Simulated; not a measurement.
Th, configuration [Rn] 6d2 7s2. Method: Dirac Kohn-Sham, PBE, spin-unpolarised, spherical densities, finite nucleus; open shells are shared between the two j in proportion to 2j + 1; Fermi nuclear charge, rms radius 5.7848 fm; computed with a radial shooting solver on a logarithmic mesh with Libxc functionals.

Unscreened Slater integrals over Kohn-Sham orbitals (hartree). Large and small components are both included.

integral            value
F0(6d5/2,6d5/2)   0.28134
F2(6d5/2,6d5/2)   0.14454
F4(6d5/2,6d5/2)  0.094726
F0(6d5/2,6d3/2)   0.28896
F2(6d5/2,6d3/2)   0.14851
G2(6d5/2,6d3/2)   0.14819
G4(6d5/2,6d3/2)  0.097273
F0(6d5/2,7s1/2)   0.24285
G2(6d5/2,7s1/2)  0.096675
F0(6d5/2,6p3/2)   0.33838
F2(6d5/2,6p3/2)   0.15240
G1(6d5/2,6p3/2)   0.16122
G3(6d5/2,6p3/2)   0.10048
F0(6d3/2,6d3/2)   0.29728
F2(6d3/2,6d3/2)   0.15342
F0(6d3/2,7s1/2)   0.24714
G2(6d3/2,7s1/2)  0.091228
F0(6d3/2,6p3/2)   0.35239
F2(6d3/2,6p3/2)   0.16457
G1(6d3/2,6p3/2)   0.18232
G3(6d3/2,6p3/2)   0.11339
F0(7s1/2,7s1/2)   0.22147
F0(7s1/2,6p3/2)   0.27125
G1(7s1/2,6p3/2)  0.029655
F0(6p3/2,6p3/2)   0.46259
F2(6p3/2,6p3/2)   0.25267

Run time: the run behind this took 0.17 s on one thread (processor not recorded).
